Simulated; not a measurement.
La III, configuration [Kr] 4d10 5s2 5p5 5d2 (not the ground configuration).

All-electron calculation, scalar-relativistic Kohn-Sham, HCTH/407, spin-polarised, spherical densities, point nucleus; open shells are filled with parallel spins first (spin-orbit coupling, left out, can overturn this in heavy ions). Program: a radial shooting solver on a logarithmic mesh with Libxc functionals.

Energy parts (eV):
| part | energy |
|---|---|
| total | -231217.35 |
| kinetic | 244554.96 |
| electron-nucleus | -558673.12 |
| Hartree | 88562.66 |
| exchange-correlation | -5661.86 |

Orbitals (lengths in bohr, moments of r in powers of bohr; r(max) is where P^2 peaks; r(90%) holds 90 % of the orbital's charge):
\begin{tabular}{lrrrrrr}
orbital & occ. & eigenvalue (eV) & <r> & <1/r> & r(90%) & r(max) \\ \hline
1s up & 1 & -38758.23 & 0.02508 & 61.99 & 0.0452 & 0.01608 \\
1s down & 1 & -38758.16 & 0.02508 & 61.99 & 0.0452 & 0.01608 \\
2s up & 1 & -6191.158 & 0.1075 & 14.28 & 0.166 & 0.09096 \\
2s down & 1 & -6191.029 & 0.1075 & 14.28 & 0.166 & 0.09096 \\
2p up & 3 & -5553.554 & 0.09423 & 13.55 & 0.153 & 0.07312 \\
2p down & 3 & -5553.421 & 0.09423 & 13.55 & 0.153 & 0.07312 \\
3s up & 1 & -1338.373 & 0.2851 & 5.174 & 0.418 & 0.2603 \\
3s down & 1 & -1338.268 & 0.2850 & 5.174 & 0.418 & 0.2604 \\
3p up & 3 & -1134.583 & 0.2830 & 4.905 & 0.424 & 0.2547 \\
3p down & 3 & -1134.463 & 0.2829 & 4.905 & 0.424 & 0.2547 \\
3d up & 5 & -841.7359 & 0.2595 & 4.654 & 0.406 & 0.2098 \\
3d down & 5 & -841.5941 & 0.2595 & 4.654 & 0.406 & 0.2098 \\
4s up & 1 & -283.3855 & 0.6532 & 2.154 & 0.938 & 0.6078 \\
4s down & 1 & -283.1488 & 0.6533 & 2.153 & 0.938 & 0.6079 \\
4p up & 3 & -216.9451 & 0.6915 & 1.989 & 1.00 & 0.6345 \\
4p down & 3 & -216.7295 & 0.6915 & 1.988 & 1.00 & 0.6347 \\
4d up & 5 & -120.6712 & 0.7642 & 1.732 & 1.15 & 0.6698 \\
4d down & 5 & -120.4207 & 0.7630 & 1.733 & 1.14 & 0.6701 \\
4f up & 0 & -20.3719 & 1.114 & 1.178 & 1.91 & 0.7350 \\
4f down & 0 & -19.5528 & 1.091 & 1.199 & 1.85 & 0.7318 \\
5s up & 1 & -54.5183 & 1.545 & 0.8550 & 2.21 & 1.407 \\
5s down & 1 & -52.5281 & 1.532 & 0.8664 & 2.19 & 1.393 \\
5p up & 3 & -37.7505 & 1.764 & 0.7387 & 2.55 & 1.577 \\
5p down & 2 & -35.4897 & 1.774 & 0.7413 & 2.59 & 1.562 \\
5d up & 2 & -16.6513 & 2.423 & 0.5295 & 3.60 & 2.059 \\
5d down & 0 & -15.3360 & 2.603 & 0.4865 & 3.84 & 2.124 \\
6s up & 0 & -14.0532 & 3.650 & 0.3544 & 5.28 & 3.271 \\
6s down & 0 & -14.8449 & 3.345 & 0.3704 & 4.41 & 3.462 \\
\end{tabular}

The highest occupied level is 5d up at -16.651 eV. The configuration is held as typed, so some empty levels lie below it. The density falls to 0.001 e/bohr^3 at r = 4.02 bohr.

Time and hardware: the run behind this took 0.38 s (wall time) on one thread (processor not recorded).
